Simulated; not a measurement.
PBE against PBE0 for OsO. Each level is taken at its own relaxed geometries (where no basis is named, def2-TZVP with def2 ECPs; DFT functionals carry a dispersion term only where D3 is named).

The structure compared is the lowest at PBE0 among those that both levels reach and that pass the checks made (modes over 15 cm⁻¹, clear bonding, no singlet with degenerate open orbitals and, where defined, T1 under 0.022 for singlets or 0.03 for open shells and <S²> within 0.1 of the pure value). Its geometry at PBE0:

```xyz
2

Os    -0.0067     0.0180    -0.8542
O      0.0067    -0.0180     0.8542
```
Charge 0, spin multiplicity 5.

```json
[
 {"quantity": "septet above quintet (kcal/mol)", "PBE": "(withheld)", "r2SCAN": "33.7", "B3LYP (VWN5)": "41.2", "PBE0": "35.8"},
 {"quantity": "mean O–Os bond of the quintet (Å)", "PBE": "(withheld)", "r2SCAN": "1.719", "B3LYP (VWN5)": "1.735", "PBE0": "1.709"},
 {"quantity": "highest mode of the quintet (cm⁻¹)", "PBE": "(withheld)", "r2SCAN": "956", "B3LYP (VWN5)": "942", "PBE0": "976"}
]
```

Q: Estimate the withheld PBE values from the levels shown.

A: 
- septet above quintet (kcal/mol), PBE: 40.5
- mean O–Os bond of the quintet (Å), PBE: 1.728
- highest mode of the quintet (cm⁻¹), PBE: 925

PBE − PBE0: septet above quintet (kcal/mol) +4.7; mean O–Os bond of the quintet (Å) +0.020; highest mode of the quintet (cm⁻¹) -52.

Energy differences are electronic, without zero-point terms. Open shells are unrestricted. Multiplicity 1 is left out (<S²> = 1.193 at PBE0). Multiplicity 3 is left out (<S²> = 2.260 at PBE0). The multiplicity alone is fixed; the levels may sit in different spatial states. CCSD(T) was run as well, but none of its ends passes the checks.

PBE0 is itself an approximate functional, so these are differences between two approximations. Differences are taken before rounding.
Like structures have the same bonds, angles within 12° and torsions within 30°; open shells and d-metal species must also agree within 0.045 Å and 12 % in the top mode, and such a diatomic may not be both longer by over 0.015 Å and stiffer by over 3 % at one level, to screen out the grossest mismatches of electronic state.
Spin–orbit coupling is left out, which matters for heavy atoms.
Bonds are judged by distance (1.2 times the sum of covalent radii, 1.32 for bridging hydrogen, 1.5 where pieces are held stiffly; atoms across a flat four-ring of two O, N, S or halogen bridges, and doubly bridged s-block atoms, are not joined).
